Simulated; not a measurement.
Kinetic energies: the exact non-interacting value of the Kohn-Sham orbitals and orbital-free approximations, in hartree. Species: B2+ [He] 2s1; Ba [Xe] 6s2; As [Ar] 3d10 4s2 4p3. Method: non-relativistic Kohn-Sham, PBE, spin-polarised, spherical densities, point nucleus; computed with a radial shooting solver on a logarithmic mesh with Libxc functionals. Every spin shell is full or empty, so the densities are truly spherical. Functionals are evaluated on that one density, not self-consistently.

functional          B2+       Ba       As
exact           23.3362  7883.04  2234.14
Thomas-Fermi     21.010   7476.8   2098.2
von Weizsacker   22.178   3157.3   1067.0
TF + vW          43.188    10634   3165.1
TF + vW/9        23.474   7827.6   2216.7
LC94             23.428   7885.8   2233.8
Perdew 92        23.479   7828.3   2217.0
PG1              34.739   9016.1   2632.1
Ernzerhof        24.123   7848.0   2224.8

Cost: 3 timed runs behind this took 0.09 to 0.28 s of wall time each, on one thread (processor not recorded).
